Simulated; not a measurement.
LaMe3 (C₃H₉La). Charge 0, multiplicity 1. Geometry PBE0-D4/def2-SVP.

```xyz
13

La   -0.1415   -0.1270    1.0104
C    -1.3027   -1.8473   -0.3679
H    -2.0900   -1.3941   -1.0015
H    -1.7931   -2.6402    0.2323
H    -0.5950   -2.3576   -1.0502
C     2.2525   -0.2370    0.3308
H     2.9566   -0.3060    1.1848
H     2.5416    0.6628   -0.2470
H     2.4507   -1.1127   -0.3181
C    -0.9683    2.0667    0.1688
H    -0.1357    2.6971   -0.2004
H    -1.5045    2.6629    0.9352
H    -1.6706    1.9326   -0.6771
```

In the def2 sets La takes a core potential; there is no spin–orbit coupling.

(1) Estimate the orbital energies around the gap (eV) with PBE-D4/def2-TZVPD, r2SCAN-D4/def2-TZVP, r2SCANh-D4/def2-TZVP, PBE0-D4/def2-TZVP, r2SCAN0-D4/def2-TZVP.

## Answers

(1) 
```
orbital  PBE-D4/def2-TZVPD  r2SCAN-D4/def2-TZVP  r2SCANh-D4/def2-TZVP  PBE0-D4/def2-TZVP  r2SCAN0-D4/def2-TZVP
HOMO−13             -20.89               -21.57                -22.26             -22.83                -23.29
HOMO−12             -20.89               -21.57                -22.26             -22.83                -23.29
HOMO−11             -15.49               -16.29                -17.05             -17.67                -18.20
HOMO−10             -15.38               -16.16                -16.92             -17.52                -18.05
 HOMO−9             -15.38               -16.16                -16.92             -17.52                -18.05
 HOMO−8              -8.77                -9.05                 -9.58             -10.16                -10.38
 HOMO−7              -8.77                -9.05                 -9.58             -10.15                -10.37
 HOMO−6              -8.70                -8.99                 -9.51             -10.08                -10.30
 HOMO−5              -8.57                -8.85                 -9.37              -9.94                -10.16
 HOMO−4              -8.57                -8.85                 -9.37              -9.94                -10.16
 HOMO−3              -8.47                -8.75                 -9.27              -9.84                -10.05
 HOMO−2              -5.06                -5.17                 -5.61              -6.13                 -6.27
 HOMO−1              -5.03                -5.17                 -5.61              -6.13                 -6.27
   HOMO              -5.03                -5.14                 -5.56              -6.11                 -6.21
   LUMO              -2.28                -1.83                 -1.63              -1.63                 -1.37
 LUMO+1              -1.27                -0.88                 -0.63              -0.49                 -0.28
 LUMO+2              -1.27                -0.88                 -0.63              -0.49                 -0.28
 LUMO+3              -0.68                -0.27                 -0.07               0.02                  0.22
 LUMO+4              -0.44                -0.02                  0.19               0.34                  0.52
 LUMO+5              -0.44                -0.02                  0.20               0.34                  0.52
```

Wall time of the runs with 13 atoms in the input: PBE0-D4/def2-TZVP single point, 2.2 s; PBE-D4/def2-TZVPD single point, 2.7 s; r2SCAN-D4/def2-TZVP single point, 3.7 s; r2SCAN0-D4/def2-TZVP single point, 3.8 s; r2SCANh-D4/def2-TZVP single point, 3.8 s. They ran on 4 threads of Arm Neoverse V2. Launch command: `dft run in.yaml --threads 4 --pin off --events-out ev --progress --plain --max-ram 3916MiB`. Each time covers all that its run computed. The hosts were shared, so the times are rough. The program was a development build.
